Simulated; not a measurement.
`OB(S)[SiH2]Cl` + `CB(N)F` → `CB(O)S` + `NB(F)[SiH2]Cl`  (redistribution)

Isolated molecules relaxed with PBE0-D4/def2-TZVP; ΔE leaves out vibrations. CCSD(T)/CBS is the MP2 limit (def2-TZVPP, def2-QZVPP) plus CCSD(T) − MP2 in def2-TZVPP, frozen cores. One conformer a species, not always the lowest.

| species | CCSD(T)/CBS(def2) energy (Eh) |
| --- | --- |
| `OB(S)[SiH2]Cl` | -1249.12809 |
| `CB(N)F` | -220.47660 |
| `CB(O)S` | -538.90144 |
| `NB(F)[SiH2]Cl` | -930.70498 |

(1) Work out ΔE.

Largest T1 diagnostic among the species: 0.013.

## Answers

(1) ΔE = (-538.90144) + (-930.70498) − (-1249.12809) − (-220.47660) = -0.00173 Eh = -4.5 kJ/mol.

Wall times of runs on species here: PBE0-D4/def2-TZVP vibrational analysis (2 runs), 87 to 92 s each. They ran on 2 threads of AMD EPYC 7R13 (where recorded). Some shared hosts; development build.
